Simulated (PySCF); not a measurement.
Molfile (atoms numbered from 1):
```
C4H7N3
     RDKit          3D

 14 14  0  0  0  0  0  0  0  0999 V2000
   -2.0300    0.1444   -0.4890 C   0  0  0  0  0  0  0  0  0  0  0  0
   -1.0584   -0.5373    0.4700 C   0  0  0  0  0  0  0  0  0  0  0  0
    0.2981   -0.2040    0.1423 N   0  0  0  0  0  0  0  0  0  0  0  0
    1.0086   -0.9017   -0.7085 N   0  0  0  0  0  0  0  0  0  0  0  0
    2.1696   -0.2663   -0.7766 C   0  0  0  0  0  0  0  0  0  0  0  0
    2.1030    0.8390    0.0742 C   0  0  0  0  0  0  0  0  0  0  0  0
    0.9031    0.8472    0.6365 N   0  0  0  0  0  0  0  0  0  0  0  0
   -3.0523   -0.1147   -0.2285 H   0  0  0  0  0  0  0  0  0  0  0  0
   -1.9153    1.2240   -0.4314 H   0  0  0  0  0  0  0  0  0  0  0  0
   -1.8341   -0.1758   -1.5094 H   0  0  0  0  0  0  0  0  0  0  0  0
   -1.2392   -0.2072    1.4951 H   0  0  0  0  0  0  0  0  0  0  0  0
   -1.1550   -1.6229    0.4041 H   0  0  0  0  0  0  0  0  0  0  0  0
    2.9670   -0.6133   -1.3995 H   0  0  0  0  0  0  0  0  0  0  0  0
    2.8343    1.5881    0.2934 H   0  0  0  0  0  0  0  0  0  0  0  0
  1  2  1  0
  2  3  1  0
  3  4  1  0
  4  5  2  0
  5  6  1  0
  6  7  2  0
  7  3  1  0
  1  8  1  0
  1  9  1  0
  1 10  1  0
  2 11  1  0
  2 12  1  0
  5 13  1  0
  6 14  1  0
M  END
```

[PySCF 2.14: geometry: GFN2-xTB; shielding tensors at PBE0/pcSseg-1 (GIAO); in vacuum; a single conformation; rapidly exchanging positions averaged; no relativistic terms]

Scale: TMS for 13C, 1H; 15N vs NH3 (reference shieldings calculated alike).

| atoms | nucleus | count | Hirshfeld charge | δ (ppm) |
| --- | --- | --- | --- | --- |
| C5/C6 | 13C | 2 | -0.04 | 138.5 |
| N3 | 15N | 1 | 0.10 | ? |
| H8/H9/H10 | 1H | 3 | 0.05 | 1.47 |
| H11/H12 | 1H | 2 | 0.06 | 4.53 |
| N4/N7 | 15N | 2 | -0.14 | ? |
| C1 | 13C | 1 | -0.12 | 19.5 |
| H13/H14 | 1H | 2 | 0.06 | 7.64 |
| C2 | 13C | 1 | -0.01 | 51.7 |

Estimate the values marked ?.

## Answers


- N4/N7: 361.4 ppm, pyridine-type nitrogen of an azole
- N3: 284.5 ppm, pyrrole-type ring nitrogen

Shifts are as computed. Against solution values, carbons near 30 ppm lie about +3 ppm off and those near 130 ppm about +5 ppm. Of 1211 compounds with measured shifts, 218 miss one by over three times the rms of a fit or turn the order of signals round; such compounds aren't used in these exercises. Experimental scales use liquid or dissolved standards, which lie at an offset from isolated NH3 (liquid NH3: subtract about 20 ppm). Unscaled 15N shifts of sp2 nitrogen come out 20 to 40 ppm too high even then.

Time and hardware: the PBE0/pcSseg-1 NMR shielding run behind this (14 atoms in its input) took 47 s (wall time) on one thread (processor not recorded).
